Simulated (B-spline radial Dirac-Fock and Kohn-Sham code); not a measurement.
**Pa⁺: photoemission with 6300 eV photons**

System: protactinium as Pa⁺ in the configuration [Rn] 5f2 7s2.

These are calculated numbers from an atomic code on a B-spline grid; the model is independent-particle photoionisation in a Dirac-Hartree-Slater potential with a Latter tail, all multipoles, thresholds from Dirac-Fock ΔSCF. The asymmetry parameter β is from the dipole term alone. Kinetic energies are from the vacuum level. Open shells are spread statistically over j, without multiplet splitting.

```csv
subshell,electrons,binding (eV),kinetic (eV),σ (kb),β
3s,2,5385.4,914.6,10.5,1.77
3p1/2,2,5024.2,1275.8,15.7,1.34
3p3/2,4,4193.8,2106.2,36.5,1.46
3d3/2,4,3623.5,2676.5,41.9,1.19
3d5/2,6,3456.4,2843.6,?,?
4s,2,1405.0,4895.0,3.58,1.82
4p1/2,2,1242.3,5057.7,4.67,1.68
4p3/2,4,1025.2,5274.8,9.48,1.72
4d3/2,4,764.8,5535.2,8.03,1.41
4d5/2,6,724.8,5575.2,10.6,1.32
4f5/2,6,380.7,5919.3,2.30,0.96
4f7/2,8,370.8,5929.2,2.81,0.93
5s,2,325.9,5974.1,0.959,1.83
5p1/2,2,261.2,6038.8,1.14,1.71
5p3/2,4,211.3,6088.7,2.22,1.76
5d3/2,4,113.6,6186.4,1.49,1.44
5d5/2,6,106.2,6193.8,1.94,1.33
5f5/2,0.86,13.17,6286.8,0.0295,0.96
5f7/2,1.14,12.56,6287.4,0.0352,0.92
6s,2,61.12,6238.9,0.200,1.83
6p1/2,2,40.30,6259.7,0.204,1.72
6p3/2,4,31.68,6268.3,0.370,1.76
7s,2,11.00,6289.0,0.0273,1.83
```

Question: What are σ and β for 3d5/2?

Answer: σ = 55.5 kb, the largest of all subshells and 26 % of the total, and β = 1.22.

Run: 5.5 s of CPU time on 1 thread of Intel(R) Xeon(R) 6975P-C (shared host), peak memory 0.54 GiB.
